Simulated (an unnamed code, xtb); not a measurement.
One start, two levels: Be2Cl4, start arrangement: two intended bridges, folded.

```xyz
6

Be    -0.0826    -0.9891    -0.7463
Be     0.6516     0.5674     0.8919
Cl    -0.6945    -2.2861    -2.1115
Cl     1.2635     1.8644     2.2571
Cl     0.1906     1.0972    -1.1278
Cl    -1.3288    -0.2538     0.8367
```
Charge 0, spin multiplicity 1.

With GFN2-xTB as run in xtb the first stationary point (minimum) lies 43.3 kcal/mol below the start; the network of the start is kept, and the end is planar, 6 bonds (2 Be with 3 neighbours, 2 Cl with 1 neighbour, 2 Cl with 2 neighbours); point group D2h.

What does PBE0-D3(BJ)/def2-TZVP, restricted in the unnamed code give from the same start?

The same connectivity: the first stationary point (minimum) lies 57.4 kcal/mol below the start; the network of the start is kept, and the end is planar, 6 bonds (2 Be with 3 neighbours, 2 Cl with 1 neighbour, 2 Cl with 2 neighbours); point group D2h.
Bonds (Å): Be1–Cl3 1.824, Be1–Cl5 1.996, Be1–Cl6 1.996, Be2–Cl4 1.824, Be2–Cl5 1.996, Be2–Cl6 1.996; angles (°): Cl3–Be1–Cl5 129.6, Cl3–Be1–Cl6 129.6, Cl5–Be1–Cl6 100.8, Cl4–Be2–Cl5 129.6, Cl4–Be2–Cl6 129.6, Cl5–Be2–Cl6 100.8, Be1–Cl5–Be2 79.2, Be1–Cl6–Be2 79.2.  Bonds are judged by distance (1.2 times the sum of covalent radii, 1.32 for bridging hydrogen, 1.5 where pieces are held stiffly; atoms across a flat four-ring of two O, N, S or halogen bridges, and doubly bridged s-block atoms, are not joined).
